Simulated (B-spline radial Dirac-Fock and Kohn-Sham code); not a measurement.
# How the binding energies of Po⁶⁴⁺ add up

System: polonium as Po⁶⁴⁺, [Ar] 3d2; nuclear rms radius 5.5628 fm (A = 209).

Method: Dirac-Fock ΔSCF + Breit + QED. Computed with an atomic code on a B-spline grid. The model has no electron correlation. Energies are counted from the vacuum level.

All terms are in eV, carry their sign (relaxation lowers the binding energy) and add up to the binding energy; ⟨r⟩ is the mean radius of the orbital in the initial state.

```
subshell  −ε (Koopmans)  relaxation    Gaunt  retardation  self-energy  vacuum polarisation  binding energy  ⟨r⟩ (bohr)
       K        98671.9      -41.36  -390.05        37.13      -238.72                52.59         98091.5       0.016
      L1        21858.4      -10.77   -45.75         3.31       -37.50                 7.83         21775.5       0.064
      L2        21205.4      -14.09   -74.47         6.70        -2.01                 0.65         21122.1       0.053
      L3        18709.9      -11.23   -48.46        10.50        -3.43                -0.23         18657.0       0.061
      M1         8431.1       -1.45   -10.97         1.04        -9.86                 2.02               ?       0.159
      M2         8159.8       -1.84   -17.95         1.81        -0.89                 0.20          8141.2       0.150
      M3         7518.8       -1.42   -11.89         2.97        -1.13                -0.06          7507.3       0.163
    M4,5         7110.2       -1.95    -6.39         1.24         0.25                -0.07          7103.3       0.144
```

Q: Which binding energy belongs in the row of M1?

A: 8411.9 eV, the sum of the terms in that row (to rounding).

For the deepest level, K (1s), the Breit terms make up -0.360 % of the binding energy, QED -0.190 % and orbital relaxation -0.042 %.

Spin-orbit splittings: 2p 2465.1 eV, 3p 633.9 eV.

Going to the tabulated ground configuration of the next ion removes an electron from M4,5 (3d), computed at 7103.3 eV. NIST lists 7191 ± 24 eV as the ionisation energy of this species (theoretical), +87.74 eV from the computed value. Where a p, d or f shell is open in either ion the computed value averages over both j values and all terms, while the table refers to the lowest levels; that difference holds spin-orbit splitting (largest in heavy or highly charged ions), term energies where several electrons share open shells, and correlation, and it can reach 10 % or more.
